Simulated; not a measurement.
Values are calculated unless marked as measured or tabulated.
The mendelevium ion Md16+, 85 electrons, occupied as [Hg] 5f5 (the NIST ground configuration). Code: a radial shooting solver on a logarithmic mesh with Libxc functionals. Model: scalar-relativistic Kohn-Sham, SCAN, spin-polarised, spherical densities, finite nucleus; open shells are filled with parallel spins first (spin-orbit coupling, left out, can overturn this in heavy ions); meta-GGA in the generalised Kohn-Sham scheme; Fermi nuclear charge, rms radius 5.89 fm (estimated from 0.836 A^(1/3) + 0.57 fm).

X-ray form factor f0, the Fourier transform of the density (f0(0) = 85):

sin(theta)/lambda (1/angstrom)  f0 (electrons)
0.05                                    84.656
0.1                                     83.644
0.15                                    82.016
0.2                                     79.854
0.25                                    77.261
0.3                                     74.350
0.4                                     68.023
0.5                                     61.667
0.6                                     55.807
0.8                                     46.339
1                                       39.537
1.25                                    33.275
1.5                                     28.273
2                                       20.595

Time and hardware: the calculation behind this needed 0.29 s on one thread (processor not recorded).
